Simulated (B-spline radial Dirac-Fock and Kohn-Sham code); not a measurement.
X-ray form factors of seaborgium in several charge states

The computed values come from a radial B-spline solver: Dirac-Fock orbitals of the configuration average with a finite nucleus.

Configurations: Sg⁷⁰⁺ [Ar] 3d10 4s2 4p6; Sg⁷¹⁺ [Ar] 3d10 4s2 4p5; Sg⁷⁴⁺ [Ar] 3d10 4s2 4p2; Sg⁷⁷⁺ [Ar] 3d10 4s1; Sg⁷⁸⁺ [Ar] 3d10. The first column is f₀ of Sg⁷⁰⁺, the others are differences from it.

```tsv
s (Å⁻¹)	Sg⁷⁰⁺	Δ Sg⁷¹⁺	Δ Sg⁷⁴⁺	Δ Sg⁷⁷⁺	Δ Sg⁷⁸⁺
0	36.000	-1.000	-4.000	-7.000	-8.000
0.1	35.938	-0.995	-3.979	-6.964	-7.960
0.2	35.753	-0.979	-3.916	-6.858	-7.840
0.3	35.448	-0.952	-3.813	-6.683	-7.644
0.4	35.029	-0.917	-3.672	-6.446	-7.377
0.5	34.504	-0.872	-3.498	-6.150	-7.045
0.7	33.172	-0.763	-3.067	-5.417	-6.220
0.9	31.542	-0.634	-2.561	-4.553	-5.244
1.1	29.711	-0.499	-2.025	-3.633	-4.202
1.4	26.806	-0.306	-1.259	-2.303	-2.690
```
